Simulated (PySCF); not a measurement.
## AlH2BrO2

The system: AlH2BrO2, a small molecule; neutral, singlet. The structure, one conformer, was relaxed in the gas phase by PBE0-D3(BJ)/def2-SVP. No frequency run checks that it is a minimum.

SMILES: [OH][Al]([OH])[Br]

```xyz
6

O    -1.544    0.031    0.603
Al    0.033    0.045    0.002
O     0.552   -1.307   -0.865
Br    1.396    1.805    0.344
H    -1.953    0.739    1.102
H     1.422   -1.411   -1.253
```
(Å; atoms numbered from 1)

Shieldings: GIAO PBE0/pcSseg-2. Shifts are against computed references at the same level: H TMS (σ 31.24 ppm). Core levels by delta-SCF with SCAN, pcX-2 on the ionised atom and pcseg-1 elsewhere, spin-free X2C (2p3/2 is the spin-free 2p value less a third of a first-order spin-orbit splitting); from the vacuum level, for chosen atoms.

(1) Give the shieldings and core levels atom by atom.

(2) By CAM-B3LYP/def2-SVPD (TDDFT singlets, Tamm-Dancoff triplets, ionisation by delta-SCF), where does absorption start, and what does vertical ionisation take?

## Answers

(1) 
```tsv
atoms	bonded to	σ (ppm)	δ (ppm)	core level (eV)
O1 O3	1 Al + 1 H	290.0	-	1s 538.49
Al2	1 Br + 2 O	444.6	-	2p3/2 81.67
Br4	1 Al	2797.1	-	-
H5 H6	1 O	29.52	1.72	-
```

Values are those of this one static structure; atoms that internal rotation interchanges would show their mean in an NMR spectrum.

(2) The lowest singlet lies at 6.52 eV (f 0.051), the strongest of the first 6 at 7.92 eV (f 0.172), the lowest triplet at 6.22 eV; vertical ionisation takes 11.27 eV.

Shieldings and excitations lack spin-orbit coupling, which matters at and next to atoms heavier than Zn.

Timing: 3 timed runs behind this (inputs of 6 atoms) took 11 to 96 s of wall time each, on one thread of Arm Neoverse N1. Of these: PBE0/pcSseg-2 NMR shielding, 33 s; TDDFT CAM-B3LYP/def2-SVPD, 96 s. This isn't a like-for-like benchmark. The hosts were shared with other jobs, which can slow a run.
